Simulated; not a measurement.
Reactions of `[F][Ge]1([SH])[CH2][O]1`.

Computed with an electronic-structure code on PBE0-D4/def2-TZVP structures; ΔE is electronic, products minus reactants. CCSD(T)/CBS adds triple-zeta CCSD(T) − MP2 to the extrapolated MP2 energy (def2 sets, frozen cores). This one scheme is used for every species, atoms too. Functionals use def2-TZVPP. Open shells (•) are unrestricted, without spin–orbit coupling. Spin–orbit coupling would lower the free atoms: a little for C, F, O, S; clearly for Ge. Bonds to Ge are less sure, by a few kJ/mol each and by 10 to 20 or more in all where they break to atoms, as the def2 sets lack core-valence functions. Scalar relativity is left out up to krypton. One conformer a species, not always the lowest.

```
                                                                      reaction  r2SCAN-D4 (eV)  HF/CBS(def2) (eV)  ωB97M-V (eV)  CCSD(T)/CBS(def2) (eV)
`[F][Ge]1([SH])[CH2][O]1` + `FB1CC1Cl` → `[F][Ge]1([F])[CH2][O]1` + `SB1CC1Cl`            0.31               0.38          0.36                    0.35
                   `[F][Ge]1([SH])[CH2][O]1` + H₂ → `[F][GeH]1[CH2][O]1` + H₂S            0.31               0.06          0.24                    0.26
              `[F][Ge]1([SH])[CH2][O]1` + H–F → `[F][Ge]1([F])[CH2][O]1` + H₂S            0.05              -0.17          0.04                    0.12
             `[F][Ge]1([SH])[CH2][O]1` + H₂O → `[OH][Ge]1([F])[CH2][O]1` + H₂S            0.25               0.07          0.22                    0.26
                    `[F][Ge]1([SH])[CH2][O]1` → C• + F• + Ge• + 3 H• + O• + S•           28.97              18.83         28.70                   28.84
```

Largest T1 diagnostic: 0.014, for `[F][GeH]1[CH2][O]1`.

Wall times of runs on species here (2 to 9 atoms): PBE0-D4/def2-TZVPP single point (10 runs), 0.05 to 4.6 s each; B97M-V/def2-TZVPP single point (9 runs), 0.15 to 12 s each; PBE0-D4/def2-TZVP relaxation (10 runs), 0.15 to 75 s each; PBE0-D4/def2-TZVP vibrational analysis (9 runs), 0.15 s to 3.7 min each. They ran on 2 to 4 threads of Arm Neoverse V1 or Arm Neoverse V2 (where recorded). Some hosts were shared, and the program was a development build.
